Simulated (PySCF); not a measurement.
## Computed structure and properties of Ra(OH)2

System: Ra(OH)2 (singlet); start: displaced along the imaginary mode (C2v). Method: PySCF 2.14.0, RKS PBE0, Ra CRENBL with ECP78, O def2-SVP, H def2-SVP; non-relativistic Hamiltonian with scalar-relativistic core potentials where named; density fitting; no spin-orbit coupling.

Input of the relaxation:

```python
mol = gto.M(atom='''
Ra     0.00674    -0.02002     0.00136
O     -0.04261     0.28967     2.39050
H     -0.07960     0.46464     3.34045
O     -0.04261    -0.03655    -2.40771
H     -0.07960     0.00824    -3.37260''',
    basis={'Ra': 'CRENBL', 'O': 'def2-SVP', 'H': 'def2-SVP'},
    ecp={'Ra': 'CRENBL'},
    charge=0, spin=0)
mf = dft.RKS(mol, xc='PBE0')
mf.grids.atom_grid = (50, 194)
mf = mf.density_fit()  # fitting sets: Ra AutoAux, O def2-universal-JKFIT, H def2-universal-JKFIT
mf.conv_tol = 1e-08; mf.max_cycle = 55
mf.kernel(dm0)  # dm0: converged density of the start geometry
# quasi-Newton relaxation in Cartesian coordinates to a largest gradient under 0.00045 Eh/bohr, steps kept in the point group
```

Run from Python with OMP_NUM_THREADS=2; the lines above give its settings. Where DIIS fails, smearing, a level shift and second-order steps follow.
It took 38 s on 2 threads of Intel(R) Xeon(R) Platinum 8488C (Sapphire Rapids), with other jobs on the host, from the converged density of the start.

Course of the relaxation:

```
step  energy above end (eV)  largest force component within the symmetry (eV/Å)
   0                 0.3423                                               0.378
   1                 0.3356                                               0.163
   2                 0.3255                                               0.308
   3                 0.2539                                               1.110
   4                 0.1714                                               1.261
   5                 0.1649                                               1.459
   6                 0.1187                                               0.666
   7                 0.1089                                               0.519
  17                 0.0040                                               0.155
  18                 0.0016                                               0.057
  19                 0.0008                                               0.105
  20                 0.0002                                               0.050
  21                 0.0000                                               0.021
  22                 0.0000                                               0.007
```
(The steps between are left out.)

Relaxed geometry (C2v):

```xyz
5

Ra    0.3851   -1.1439    0.0778
O    -0.0345    0.2341    1.9290
H    -0.2769    0.9937    2.4617
O    -0.0345   -0.0292   -1.9430
H    -0.2769    0.6513   -2.5735
```

```
    contact      Å
Ra1–O2 (OH)  2.346
Ra1–O4 (OH)  2.346
```

On the finer grid (75, 302):

| Property | Result |
| --- | --- |
| HOMO | -6.05 eV |
| LUMO | -1.26 eV |
| Dipole about the centre of mass | 4.66 D |
| Set of Mulliken populations of Ra1 outside the core potential | s 2.08, p 6.12, d 0.74 |
| D3(BJ) dispersion energy (not in the energies) | -0.050 eV |

| atom | Mulliken (e) | Löwdin (e) | spin (e) |
| --- | --- | --- | --- |
| Ra1 | 1.06 | 0.88 | 0.00 |
| O2 | -0.68 | -0.49 | 0.00 |
| H3 | 0.15 | 0.05 | 0.00 |
| O4 | -0.68 | -0.49 | 0.00 |
| H5 | 0.15 | 0.05 | 0.00 |

A rough frequency check found all modes real, so this is a minimum.

Taking off one OH (charge -1, singlet; the rest: singlet) in vacuum, both parts rigid, costs 8.95 eV; the small basis without counterpoise inflates it. Most of it is the attraction of opposite charges; other ways to part are cheaper, and one spin state was tried for the rest.

Rigid scan of OH along the line from its metal:

distance to O2 (Å), energy (eV) and a bar:
```
     2.05      0.855 ########
     2.15      0.333 ###
     2.25      0.073 #
     2.35      0.000 
     2.45      0.057 #
     2.55      0.200 ##
     2.75      0.632 ######
     3.05      1.393 #############
     3.45      2.329 ######################
     3.95      3.213 ##############################
```

One start shape was tried, so this needn't be the lowest isomer.
